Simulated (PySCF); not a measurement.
C$_{5}$H$_{15}$Si$_{2}$, charge +1, singlet, geometry from GFN2-xTB (a state made from the parent by changing its charge); M062X/STO-3G (PySCF).

Starting point, a job that works:

Here is a job for PySCF.
```python
from pyscf import gto, scf, dft

mol = gto.M(
    atom='''
C     2.29017309   -0.98254396    1.32807944
Si    1.25801722   -0.03586365    0.05134979
C     2.44970091    0.82414531   -1.14529081
Si   -1.14259816    0.03837005   -0.04437239
C    -1.64258543   -1.41169663   -1.17386128
C    -1.73843019   -0.17354738    1.75204689
C    -1.58001803    1.74266846   -0.77288564
H     1.68831250   -1.36034564    2.15202498
H     2.78441270   -1.83924095    0.87137279
H     3.07216677   -0.35505329    1.75469833
H     3.20960728    0.13671763   -1.51606059
H     1.94007805    1.24594787   -2.00915148
H     2.97443291    1.64126190   -0.65159526
H    -1.32015117   -2.37087335   -0.77794031
H    -2.72397510   -1.45607244   -1.27346288
H    -1.23479173   -1.31202166   -2.17608901
H    -1.36218512    0.60892166    2.40549671
H    -1.44105710   -1.13017786    2.17260243
H    -2.82346017   -0.13109698    1.79707372
H    -1.18240065    1.87544324   -1.77519341
H    -2.65851351    1.85788846   -0.84169034
H    -1.21138465    2.55945725   -0.15830076
''',
    basis='sto-3g',
    charge=1,
    verbose=4,
)

mf = dft.RKS(mol)
mf.xc = 'm062x'
mf.kernel()
```

It converges to -769.36956 Eh.

Edit:
```diff
 mf = dft.RKS(mol)
-mf.xc = 'm062x'
+mf.func = 'm062x'
 mf.kernel()
```

**Question.** What happens when this is run?

**Answer.** The functional was set on a name that is no attribute, so the default LDA ran. The run ends without an error, but with the wrong result: -765.07173 Eh against -769.36956 Eh for the correct input (4.30 Eh). Signs: functional in use LDA,VWN in place of m062x.

Edit:
```diff
     charge=1,
+    max_memory=4,
 )
```

**Question.** Predict the outcome of the edited job.

**Answer.** max_memory was typed in GB, but PySCF reads MB. The program accepts it and gives the same energy as the correct input, -769.36956 Eh, so here the slip does no harm.

Edit:
```diff
 mf.xc = 'm062x'
+mf.max_cycles = 200
+mf.conv_tol = 1e-2
 mf.kernel()
```

**Question.** What does the program do after this edit?

**Answer.** mf.max_cycles is no attribute (max_cycle is), and conv_tol is loose. The run ends without an error and gives nearly the same energy, 4.3 µEh from the correct input's -769.36956 Eh.

Edit:
```diff
-H    -2.82346017   -0.13109698    1.79707372
+H    -2.82346017   -0.13109698
```

**Question.** What happens when this is run?

**Answer.** The z coordinate of atom 19 was lost. The program stops before any SCF cycle: `ValueError: Coordinates error in H    -2.82346017   -0.13109698`.
